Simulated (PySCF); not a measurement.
Field gradients from PBE0/pcSseg-1 densities (PySCF, non-relativistic) at GFN2-xTB geometries, isolated species, one conformer each; χzz is the principal value of largest magnitude, with Q(35Cl) = −0.0817 b, Q(14N) = 0.02044 b. GFN2-xTB bond lengths can be off by several hundredths of an ångström, more for odd bonds, and the gradients follow them. The basis is small and wasn't made for field gradients, so the couplings can be 20 % off.

Question: Rank these 35Cl sites by the size of the quadrupole coupling, smallest first.
A. The silicon-bound chlorine of `Cl[SiH]1CCCC1`
B. Cl5 (alkyl chlorine) in `[Cl:1][CH2:2][C@H:3]([CH:4]([Cl:5])[Cl:6])[Si:7]([Cl:8])([Cl:9])[Cl:10]`
C. The alkyl chlorine of `Cl[C@@H]1CC[SiH2]C1`

Answer: A (39.24 MHz), C (70.76 MHz), B (78.41 MHz).

Question: Rank these 14N sites by the size of the quadrupole coupling, smallest first.
A. The nitrogen bridging silicon atoms of `C=C/C=C\N([SiH3])[SiH2]P`
B. The enamine nitrogen of `C=CN1C[SiH2][Si@H](P)C1`
C. The silicon-bound nitrogen of `C#C[Si@@](N)(P)CC[SiH3]`
D. The nitrogen bridging silicon atoms of `C=C/C=C/N([SiH3])[SiH2]P`
E. The silicon-bound nitrogen of `C#CCN[SiH2]P[SiH2]C`

Answer: D (3.054 MHz), A (3.778 MHz), C (4.508 MHz), E (5.133 MHz), B (5.366 MHz).

All sites together:

```
nucleus                                                                                             site  Vzz (au)     η  χzz (MHz)
   35Cl                                                        the alkyl chlorine of Cl[C@@H]1CC[SiH2]C1     3.686  0.03     -70.76
   35Cl  Cl5 (alkyl chlorine) in [Cl:1][CH2:2][C@H:3]([CH:4]([Cl:5])[Cl:6])[Si:7]([Cl:8])([Cl:9])[Cl:10]     4.085  0.04     -78.41
   35Cl                                                      the silicon-bound chlorine of Cl[SiH]1CCCC1     2.044  0.03     -39.24
    14N                                                the silicon-bound nitrogen of C#CCN[SiH2]P[SiH2]C    -1.069  0.41     -5.133
    14N                                            the silicon-bound nitrogen of C#C[Si@@](N)(P)CC[SiH3]    -0.939  0.29     -4.508
    14N                                                  the enamine nitrogen of C=CN1C[SiH2][Si@H](P)C1    -1.117  0.05     -5.366
    14N                                  the nitrogen bridging silicon atoms of C=C/C=C\N([SiH3])[SiH2]P    -0.787  0.44     -3.778
    14N                                  the nitrogen bridging silicon atoms of C=C/C=C/N([SiH3])[SiH2]P    -0.636  0.57     -3.054
```

Time and hardware: 8 timed runs behind this (PBE0/pcSseg-1 NMR shielding; inputs of 14 to 20 atoms) needed 38 s to 1.9 min of wall time each (median 82 s), on one thread of Arm Neoverse N1. The hosts were shared with other jobs.
